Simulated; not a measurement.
A set of 12 reactions (ligand exchange), with CCSD(T)/CBS values in kJ/mol:

| reaction | ΔE |
| --- | --- |
| `CS[SiH2][SiH3]` + HI → `CS[SiH2]I` + SiH₄ | -94.1 |
| `S[SiH](S)Cl` + `O[SiH3]` → `[SiH3]O[SiH](S)Cl` + H₂S | -65.0 |
| `CC[SiH2]O` + `N[SiH](O)Cl` → `O[SiH2]N[SiH](O)Cl` + `CC` | -78.6 |
| `O[SiH](F)[SeH]` + `O[SiH3]` → `F[SiH]([SeH])O[SiH3]` + H₂O | -19.6 |
| `O=C=NB(F)Cl` + HCl → `O=C=NB(Cl)Cl` + H–F | 55.4 |
| `[BH2][AlH][CH3]` + H₂Te → `[CH3][AlH][TeH]` + BH₃ | -159.1 |
| `F[SiH2][SiH](Cl)Cl` + `N[SiH](F)F` → `F[SiH](F)N[SiH](Cl)Cl` + `F[SiH3]` | -83.7 |
| `B[NH][AlH2]` + `N=C=O` → `BN=C=O` + `[NH2][AlH2]` | 17.0 |
| `[SiH3][S][GaH][SiH3]` + `[OH][Al]([OH])[Br]` → `[OH][Al]([Br])[O][SiH3]` + `[SiH3][GaH][SH]` | -46.4 |
| `[CH3][GeH]([NH2])[SH]` + H–F → `[CH3][GeH]([NH2])[F]` + H₂S | -28.2 |
| `O=C=N[SiH2]F` + `OC(O)F` → `OC(F)O[SiH2]F` + `N=C=O` | -8.2 |
| `[F][Ge]([F])([SiH3])[Cl]` + HBr → `[F][Ge]([F])([Cl])[Br]` + SiH₄ | -41.1 |

Calculated with an electronic-structure code (gas phase, PBE0-D4/def2-TZVP geometries, no zero-point term in ΔE). CBS: MP2 limit from def2 TZ/QZ plus the TZ coupled-cluster correction, frozen cores. This one scheme is used for every species. DFT in def2-TZVPP. def2 core potentials past Kr. For Br, Ga, Ge, I, Se, Te outer-core shells are correlated without core-valence functions, which leaves a few kJ/mol of doubt a bond. Scalar relativity is left out up to krypton. One conformer a species, not always the lowest.

Give the mean, mean absolute and largest difference (level minus CCSD(T)/CBS, kJ/mol) for: r2SCAN-D4, PBE0-D4, ωB97X-V, ωB97M-V, B2PLYP, PBE, r2SCAN, PBE0, HF/def2-TZVPP, MP2/def2-TZVPP, CCSD(T)/def2-TZVPP, SCS-MP2/def2-QZVPP, HF/CBS(def2), CCSD/CBS(def2). (Best estimate.)

Computed: 
```tsv
level	mean	mean absolute	largest
r2SCAN-D4	1.8	4.3	7.7
PBE0-D4	5.6	6.1	14.6
ωB97X-V	1.2	4.4	-12.1
ωB97M-V	0.2	3.0	-8.6
B2PLYP	-0.4	4.3	-11.8
PBE	9.6	11.0	26.7
r2SCAN	2.2	4.9	9.4
PBE0	6.7	7.6	18.2
HF/def2-TZVPP	-6.5	12.7	25.1
MP2/def2-TZVPP	-3.1	4.6	-11.4
CCSD(T)/def2-TZVPP	0.2	3.6	8.1
SCS-MP2/def2-QZVPP	-3.9	4.4	-8.9
HF/CBS(def2)	-7.4	13.3	-26.7
CCSD/CBS(def2)	-0.5	1.7	-4.1
```

The largest T1 diagnostic in the set is 0.018, for `N=C=O` (customary mark 0.02).

CCSD(T)/CBS is a level of theory with its own doubt, and the functionals carry their triple-zeta basis error, so these figures describe this set and don't rank the functionals.

Wall times of runs on species here (2 to 12 atoms): PBE0-D4/def2-TZVPP single point (43 runs), 0.15 to 5.5 s each on 2 to 4 threads, plus one NVIDIA H100 GPU for 2 of the runs; wB97X-V/def2-TZVPP single point (43 runs), 0.4 to 15 s each on 2 to 4 threads, plus one NVIDIA H100 GPU for 2 of the runs; MP2/def2-QZVPP single point (29 runs), 3.2 to 29 s each on 2 to 4 threads, plus one NVIDIA H100 GPU for 2 of the runs; PBE0-D4/def2-TZVP vibrational analysis (37 runs), 0.8 s to 3.2 min each on 2 to 4 threads. They ran on various AMD EPYC, Arm Neoverse and Intel Xeon processors (where recorded). Some hosts and some GPUs were shared, and the program was a development build.
